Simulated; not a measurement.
Input (B3LYP-D3(BJ)/def2-TZVP):

Input:
```yaml
crystal:
  periodic: [false, false, false]
  atoms:
    - {symbol: Ge, position_ang: [-0.01060237, 0.01251244, 0.00237904]}
    - {symbol: H, position_ang: [-0.89830287, -1.23742465, -0.02120577]}
    - {symbol: H, position_ang: [-0.64933884, 1.40639675, 0.00410904]}
    - {symbol: H, position_ang: [1.51571202, -0.13158580, 0.02454637]}
basis:
  gaussian:
    orbitals: def2-TZVP
hamiltonian:
  xc: b3lyp
  dispersion: d3bj
total_charge: 1
relax: {f_tol: 0.002, max_steps: 150}
```

End of the output:

```
these checks for a lower state are left out or cut short: starts, cluster_reference, orbital_swaps, neighbouring_geometries, increment
integrals: 0.01 GiB planned
521 factors; their error is unknown
mean field: 0.14 GiB planned
mean field evaluation 16: about -56558.9555 eV, gradient 2.4e-5 eV
mean field -56558.95550888 eV, -2078.5032779144 hartree, gradient 4.2e-5 eV, S^2 0.000000; 0 other end points of the search recorded, 0 dependent functions left out
the calculation of the forces begins
reference -56558.95569734 eV, -2078.5032848401 hartree; 17, 17 occupied and 49, 49 virtual orbitals, 521 factors
relax step   2: F+E_penalty+E_count = -56559.02112194 eV  Δ(F+E_penalty+E_count) = -1.987e-3 eV  max|allowed force component| = 2.145e-2 eV/Å  Δτ_max = 0.0076 Å  (21 SCF iters, accepted)
these checks for a lower state are left out or cut short: starts, cluster_reference, orbital_swaps, neighbouring_geometries, increment
integrals: 0.01 GiB planned
521 factors; their error is unknown
mean field: 0.14 GiB planned
mean field -56558.95554051 eV, -2078.5032790766 hartree, gradient 4.6e-5 eV, S^2 0.000000; 0 other end points of the search recorded, 0 dependent functions left out
the calculation of the forces begins
reference -56558.95572893 eV, -2078.5032860011 hartree; 17, 17 occupied and 49, 49 virtual orbitals, 521 factors
relax step   3: F+E_penalty+E_count = -56559.02116181 eV  Δ(F+E_penalty+E_count) = -3.987e-5 eV  max|allowed force component| = 9.639e-4 eV/Å  Δτ_max = 0.0013 Å  (17 SCF iters, accepted)
integrals: 0.01 GiB planned
521 factors; their error is unknown
mean field: 0.14 GiB planned
mean field evaluation 32: about -56558.9555 eV, gradient 2.3e-3 eV
mean field -56558.95554051 eV, -2078.5032790766 hartree, gradient 4.6e-5 eV, S^2 0.000000; 1 other end points of the search recorded, 0 dependent functions left out
the calculation of the forces begins
reference -56558.95572893 eV, -2078.5032860011 hartree; 17, 17 occupied and 49, 49 virtual orbitals, 521 factors
Total energy: -56559.02135023 eV, -2078.5056975394 hartree
Atom 0 at    -0.010628     0.012481     0.002350 Å, force    -0.000014    -0.000007     0.000964 eV/Å
Atom 1 at    -0.893204    -1.230250    -0.021060 Å, force    -0.000064    -0.000095    -0.000323 eV/Å
Atom 2 at    -0.645600     1.398368     0.004110 Å, force    -0.000018     0.000092    -0.000321 eV/Å
Atom 3 at     1.506900    -0.130701     0.024429 Å, force     0.000095     0.000010    -0.000320 eV/Å
Dipole moment:     0.000002     0.000002    -0.000041 e Å
```
